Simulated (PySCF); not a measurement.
SMILES C=[CH][Ga]([CH]=C)[N](C)C (C₆H₁₂GaN), GFN2-xTB optimised geometry.

```
20

Ga    -0.26     0.51     0.00
C     -1.29    -1.24    -0.02
C     -0.86    -2.35     0.58
H     -2.26    -1.26    -0.50
H     -1.43    -3.27     0.59
H      0.10    -2.39     1.09
C     -1.20     2.30     0.00
C     -2.51     2.34     0.17
H     -0.66     3.24    -0.16
H     -3.08     3.27     0.17
H     -3.09     1.44     0.33
N      1.59     0.51     0.00
C      2.39     1.68     0.31
C      2.41    -0.65    -0.30
H      3.03     1.51     1.18
H      3.04     1.96    -0.54
H      1.73     2.52     0.53
H      3.09    -0.45    -1.14
H      3.03    -0.94     0.56
H      1.77    -1.49    -0.57
```

Density from PySCF with PBE0/def2-SVP at that geometry.

Minimum of the electron density along straight lines between bonded atoms, close to the bond critical point (lines longer than 1.1 times the sum of covalent radii, or with two minima, are not listed):

| bond | length / Å | ρ at the minimum / e bohr⁻³ | ∇²ρ there / e bohr⁻⁵ | position (fraction from the first atom) |
|---|---|---|---|---|
| Ga1–C2 | 2.028 | 0.104 | 0.14 | 0.47 |
| C2–C3 | 1.327 | 0.341 | -0.91 | 0.49 |
| C2–H4 | 1.091 | 0.274 | -1.00 | 0.63 |
| C3–H5 | 1.084 | 0.280 | -1.06 | 0.63 |
| C3–H6 | 1.082 | 0.281 | -1.07 | 0.63 |
| Ga1–C7 | 2.024 | 0.104 | 0.14 | 0.47 |
| C7–C8 | 1.328 | 0.341 | -0.91 | 0.49 |
| C7–H9 | 1.089 | 0.275 | -1.01 | 0.63 |
| C8–H10 | 1.083 | 0.280 | -1.06 | 0.63 |
| C8–H11 | 1.084 | 0.281 | -1.06 | 0.63 |
| Ga1–N12 | 1.853 | ___ | 0.54 | 0.47 |
| N12–C13 | 1.450 | 0.270 | -0.76 | 0.61 |
| N12–C14 | 1.450 | 0.270 | -0.76 | 0.61 |
| C13–H15 | 1.099 | 0.274 | -0.99 | 0.62 |
| C13–H16 | 1.098 | 0.274 | -0.99 | 0.62 |
| C13–H17 | 1.093 | 0.277 | -1.03 | 0.63 |
| C14–H18 | 1.098 | 0.274 | -0.99 | 0.62 |
| C14–H19 | 1.099 | 0.274 | -0.99 | 0.62 |
| C14–H20 | 1.093 | 0.278 | -1.04 | 0.63 |

Problem. Complete the blanks.

Solution. 
- Ga1–N12, ρ at the minimum / e bohr⁻³: 0.123
